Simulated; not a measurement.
Task: Isoelectronic series with 3 electrons, each ion in its NIST ground configuration. Calculated with a radial shooting solver on a logarithmic mesh with Libxc functionals: Dirac Kohn-Sham, PBEsol, spin-unpolarised, spherical densities, point nucleus. Total energies (hartree) and orbital eigenvalues (Ry):

| ion | configuration | E (hartree) | 2s1/2 | 1s1/2 |
|---|---|---|---|---|
| Li | [He] 2s1 | -7.38782 | -0.20741 | -3.77581 |
| K16+ | [He] 2s1 | -388.08306 | -73.48609 | -322.7391 |
| Co24+ | [He] 2s1 | -799.53334 | -159.3715 | -678.4255 |
| Br32+ | [He] 2s1 | -1363.97138 | -279.5202 | -1169.610 |
| Tc40+ | [He] 2s1 | -2088.05224 | -435.6773 | -1801.939 |
| Pr56+ | [He] 2s1 | -4054.6024 | -866.4715 | -3523.577 |
| Ho64+ | [He] 2s1 | -5325.4448 | -1148.688 | -4637.011 |
| Re72+ | [He] 2s1 | -6815.1314 | -1482.755 | -5941.906 |
| Bi80+ | [He] 2s1 | -8553.3355 | -1876.718 | -7463.434 |
| Pa88+ | [He] 2s1 | -10581.7810 | -2341.967 | -9236.921 |
| Es96+ | [He] 2s1 | -12961.7514 | -2895.342 | -11314.13 |

Estimate the row of Sb48+ ([He] 2s1).

Result: E (hartree) -2980.87264; 2s1/2 -630.2478; 1s1/2 -2583.145.

Run times: 12 timed runs behind this took 0.02 to 0.03 s of wall time each (median 0.03 s), on one thread (processor not recorded).
